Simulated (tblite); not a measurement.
Input of a run (GFN2-xTB geometry optimisation, gas phase (tblite 0.8.0)), started from a force field or distance geometry:
```
{"job": {"kind": "relax", "xc": "GFN2-xTB", "basis": "xTB"}, "charge": 0, "multiplicity": 1}
C     -1.366300    -1.412400    -0.498400
C     -0.208000    -0.587000    -0.025900
C      1.070700    -1.005700    -0.262400
C      2.359200    -0.339400     0.072500
F      3.236400    -0.433600    -0.939300
F      2.931800    -0.939800     1.149700
F      2.221100     0.971100     0.370800
C     -0.570500     0.659600     0.787900
F     -1.564800     0.321700     1.670000
C     -1.032900     1.850800    -0.061200
F     -1.268800     2.937200     0.704700
F     -2.163300     1.589400    -0.759300
F     -0.081200     2.205600    -0.953200
H     -1.052800    -2.311800    -1.035100
H     -2.000300    -0.817300    -1.180400
H     -1.993900    -1.730100     0.360300
H      1.215000    -1.919600    -0.820800
H      0.259900     0.967700     1.408600
```

Output (eV, eV/Å):
```
step      E/eV     max force
  0   -1320.10430    2.016
  1   -1320.16858    1.428
  2   -1320.19773    0.444
  3   -1320.20942    0.263
  4   -1320.21543    0.170
  5   -1320.21903    0.155
  6   -1320.22338    0.129
  7   -1320.22594    0.111
  8   -1320.22761    0.111
  9   -1320.22884    0.093
 10   -1320.23006    0.094
 11   -1320.23124    0.098
 12   -1320.23258    0.093
 13   -1320.23439    0.100
 14   -1320.23698    0.133
 15   -1320.23995    0.143
 16   -1320.24235    0.127
 17   -1320.24403    0.103
 18   -1320.24532    0.073
 19   -1320.24633    0.075
 20   -1320.24709    0.055
 21   -1320.24755    0.052
 22   -1320.24790    0.052
 23   -1320.24834    0.055
 24   -1320.24891    0.064
 25   -1320.24951    0.059
 26   -1320.25003    0.046
 27   -1320.25051    0.050
 28   -1320.25101    0.051
 29   -1320.25152    0.046
 30   -1320.25198    0.039
 31   -1320.25240    0.046
 32   -1320.25282    0.049
 33   -1320.25326    0.053
 34   -1320.25366    0.056
 35   -1320.25405    0.055
 36   -1320.25451    0.052
 37   -1320.25505    0.051
 38   -1320.25554    0.049
 39   -1320.25585    0.035
 40   -1320.25603    0.030
 41   -1320.25620    0.029
 42   -1320.25644    0.031
 43   -1320.25673    0.035
 44   -1320.25700    0.037
 45   -1320.25724    0.037
 46   -1320.25751    0.036
 47   -1320.25781    0.040
 48   -1320.25812    0.038
 49   -1320.25837    0.033
 50   -1320.25854    0.029
 51   -1320.25868    0.028
 52   -1320.25883    0.023
 53   -1320.25899    0.027
 54   -1320.25915    0.031
 55   -1320.25930    0.034
 56   -1320.25944    0.032
 57   -1320.25962    0.027
 58   -1320.25986    0.041
 59   -1320.26019    0.055
 60   -1320.26060    0.054
 61   -1320.26104    0.044
 62   -1320.26134    0.033
 63   -1320.26157    0.041
 64   -1320.26180    0.036
 65   -1320.26218    0.042
 66   -1320.26257    0.059
 67   -1320.26303    0.060
 68   -1320.26351    0.058
 69   -1320.26397    0.052
 70   -1320.26435    0.062
 71   -1320.26465    0.067
 72   -1320.26495    0.058
 73   -1320.26533    0.051
 74   -1320.26600    0.067
 75   -1320.26671    0.085
 76   -1320.26766    0.082
 77   -1320.26784    0.108
 78   -1320.26871    0.061
 79   -1320.26900    0.053
 80   -1320.26979    0.050
 81   -1320.27008    0.043
 82   -1320.27054    0.040
 83   -1320.27078    0.046
 84   -1320.27104    0.038
 85   -1320.27125    0.028
 86   -1320.27143    0.030
 87   -1320.27160    0.028
 88   -1320.27177    0.028
 89   -1320.27194    0.030
 90   -1320.27209    0.025
 91   -1320.27223    0.026
 92   -1320.27236    0.028
 93   -1320.27248    0.020
 94   -1320.27259    0.026
 95   -1320.27270    0.029
 96   -1320.27286    0.038
 97   -1320.27308    0.042
 98   -1320.27339    0.038
 99   -1320.27377    0.049
100   -1320.27412    0.046
101   -1320.27439    0.035
102   -1320.27459    0.027
103   -1320.27474    0.030
104   -1320.27487    0.034
105   -1320.27501    0.029
106   -1320.27514    0.026
107   -1320.27526    0.021
108   -1320.27540    0.026
109   -1320.27553    0.025
110   -1320.27567    0.029
111   -1320.27580    0.032
112   -1320.27594    0.031
113   -1320.27611    0.035
114   -1320.27631    0.039
115   -1320.27648    0.023
116   -1320.27655    0.025
117   -1320.27658    0.014
118   -1320.27662    0.017
119   -1320.27669    0.017
120   -1320.27676    0.024
121   -1320.27681    0.021
122   -1320.27684    0.016
123   -1320.27686    0.010
124   -1320.27688    0.010
```

Question: Summarise the run.

Answer: The energy falls by 0.173 eV over 124 L-BFGS steps, the largest force on an atom goes from 2.02 to 0.010 eV/Å, and the atoms move by 0.303 Å rms after alignment. The bond that changes most is C2=C3 (fully substituted alkene carbon to alkene CH carbon), which shortens by 0.036 Å. Bonds longer at the end by more than 0.005 Å: 3 of 17; shorter: 12. Among the angles that change most is C2–C3–C4, from 129.3° to 125.2°. Among the dihedrals that turn most is C2–C3–C4–F6, from 104° to 64°. The energy never rose by more than 1e-5 eV on the way. The first step brought 37 % of the lowering.

Question: What are the final bond lengths?

Answer: C1–C2 1.489 Å, C2=C3 1.330 Å, C3–C4 1.497 Å, C4–F5 1.334 Å, C4–F6 1.351 Å, C4–F7 1.345 Å, C2–C8 1.513 Å, C8–F9 1.370 Å, C8–C10 1.546 Å, C10–F11 1.332 Å, C10–F12 1.335 Å, C10–F13 1.337 Å, C1–H14 1.085 Å, C1–H15 1.089 Å, C1–H16 1.090 Å, C3–H17 1.079 Å, C8–H18 1.096 Å. Numbering counts from 1 in the input's order; the species is `C/C(=C/C(F)(F)F)[C@H](F)C(F)(F)F`.

Its GFN2-xTB frequencies are all real (lowest 36 cm⁻¹). One conformer, not necessarily the lowest.

All values are computed, not measured.

Wall-clock times with 18 atoms in the input: GFN2-xTB harmonic vibrations run, 0.79 s; GFN2-xTB geometry optimisation, 1 s. They ran on one thread of Arm Neoverse V1. The times give a sense of scale, and aren't a controlled comparison. The hosts were shared with other jobs.
